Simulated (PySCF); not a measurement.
Isomers of C6H10O, one GFN2-xTB conformer each. Single-point energies are computed at PBE0/pcSseg-1 (PySCF, gas phase, no added dispersion term), electronic only.

```csv
SMILES,GFN2-xTB relative energy (kcal/mol)
OCC1=CCCC1,19.4
O[C@H]1CC=CCC1,15.3
C=CCC1(O)CC1,43.4
C=CCC(=C)CO,50.1
O=C1CCCCC1,0.0
```

Conformers: `[OH:1][CH2:2][C:3]1=[CH:4][CH2:5][CH2:6][CH2:7]1` with H–O1–C2–C3 56°, O1–C2–C3–C4 -117°, C3–C4–C5–C6 -13°, C4–C5–C6–C7 20°, C5–C6–C7–C3 -19°, C2–C3–C7–C6 -167°; `[OH:1][C@H:2]1[CH2:3][CH:4]=[CH:5][CH2:6][CH2:7]1` with H–O1–C2–C3 -63°, O1–C2–C3–C4 171°, C2–C3–C4–C5 -14°, C4–C5–C6–C7 -17°, C5–C6–C7–C2 49°; `[CH2:1]=[CH:2][CH2:3][C:4]1([OH:5])[CH2:6][CH2:7]1` with C1–C2–C3–C4 -109°, C2–C3–C4–O5 68°, C3–C4–O5–H -55°; `[CH2:1]=[CH:2][CH2:3][C:4](=[CH2:5])[CH2:6][OH:7]` with C1–C2–C3–C4 -111°, C2–C3–C4–C5 -102°, C3–C4–C6–O7 65°, C4–C6–O7–H 59°; `[O:1]=[C:2]1[CH2:3][CH2:4][CH2:5][CH2:6][CH2:7]1` with O1–C2–C3–C4 126°, C2–C3–C4–C5 56°, C3–C4–C5–C6 -59°, C4–C5–C6–C7 59°.

What does PBE0/pcSseg-1 give for the same structures?

| SMILES | PBE0/pcSseg-1 E (Eh) | PBE0/pcSseg-1 (kcal/mol) | GFN2-xTB (kcal/mol) | point group |
| --- | --- | --- | --- | --- |
| O=C1CCCCC1 | -309.49038 | 0.0 | 0.0 | Cs |
| O[C@H]1CC=CCC1 | -309.46336 | 17.0 | 15.3 | C1 |
| OCC1=CCCC1 | -309.45575 | 21.7 | 19.4 | C1 |
| C=CCC1(O)CC1 | -309.42036 | 43.9 | 43.4 | C1 |
| C=CCC(=C)CO | -309.42009 | 44.1 | 50.1 | C1 |

Both levels put the same isomer lowest; measured from each level's own lowest isomer, the values differ by up to 6.0 kcal/mol (C=CCC(=C)CO: 50.1 against 44.1). As drawn, the lowest has a C=O bond, which the highest lacks; the highest has an O–H bond and a C=C bond outside aromatic rings, which the lowest lacks. Neighbours under 2.5 kcal/mol apart (C=CCC1(O)CC1 and C=CCC(=C)CO) can change places with a better method, another conformer or zero-point energy.

Which frontier levels, dipoles and rotational constants go with these structures?

| SMILES | HOMO (eV, PBE0/pcSseg-1) | LUMO (eV) | dipole (D) | A, B, C (MHz) |
| --- | --- | --- | --- | --- |
| O=C1CCCCC1 | -6.95 | -0.38 | 3.24 | 4248, 2538, 1792 |
| O[C@H]1CC=CCC1 | -7.13 | 0.52 | 1.52 | 4631, 2371, 1687 |
| OCC1=CCCC1 | -6.96 | 0.42 | 1.67 | 5754, 1770, 1510 |
| C=CCC1(O)CC1 | -7.22 | 0.16 | 1.46 | 5397, 1734, 1576 |
| C=CCC(=C)CO | -7.41 | -0.22 | 1.48 | 3474, 1938, 1428 |

Run times: 5 timed runs behind this (PBE0/pcSseg-1 NMR shielding; inputs of 17 atoms) needed 14 to 48 s of wall time each (median 35 s), on one thread of Arm Neoverse N1 or Intel Xeon at 2.7 GHz (where recorded). Some hosts were shared with other jobs.
